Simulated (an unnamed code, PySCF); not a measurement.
Gas-phase reaction (SMILES): O=BCl + F (HF) → O=BF + Cl (HCl); hydrogen fluoride cleaves one B-Cl bond, a model of a ligand-exchange step.

Geometries: B3LYP-D3(BJ)/def2-TZVP minima from the unnamed code. Valence correlation only, unless marked. No spin-orbit coupling. No relativistic terms. CBS marks a two-point X^-3 extrapolation of the correlation energy; Hartree-Fock from the larger set. Thermal terms are rigid-rotor harmonic-oscillator values from B3LYP-D3(BJ) frequencies (PySCF) at 298.15 K and 1 atm. 1 Eh = 627.5095 kcal/mol.

```tsv
species	E, CCSD(T)/CBS(aug-cc-pV(T+d)Z,aug-cc-pV(Q+d)Z) (unnamed code) (Eh)	E, wB97M-V/def2-TZVPD (unnamed code) (Eh)	H - E (Eh)	G - E (Eh)
O=BCl	-559.81557	-560.36138	0.01207	-0.01477
F (HF)	-100.39216	-100.46200	0.01259	-0.00713
O=BF	-199.84086	-200.04480	0.01328	-0.01221
Cl (HCl)	-460.37804	-460.79070	0.01000	-0.01120
```

Question: Work out ΔE and ΔH, ΔG, ΔS and the equilibrium constant at 298.15 K at the first level, then ΔH at the second.

Answer: 
1. ΔE = [(-199.84086) + (-460.37804)] - [(-559.81557) + (-100.39216)] = -0.01117 Eh = -7.0 kcal/mol at CCSD(T)/CBS(aug-cc-pV(T+d)Z,aug-cc-pV(Q+d)Z).
2. The terms H - E add up to -0.00138 Eh, so ΔH = (-0.01117 + (-0.00138))×627.5095 = -7.9 kcal/mol.
3. The terms G - E add up to -0.00151 Eh, so ΔG = -8.0 kcal/mol, and ΔS = (-0.00138 - (-0.00151))×627509.5/298.15 = 0.3 cal/(mol K).
4. log10 K = -ΔG/(RT ln 10) = 5.9, with RT ln 10 = 1.3642 kcal/mol.
5. At wB97M-V/def2-TZVPD the same steps give ΔE = -7.6 and ΔH = -8.5 kcal/mol, a shift of -0.6 from the first level.
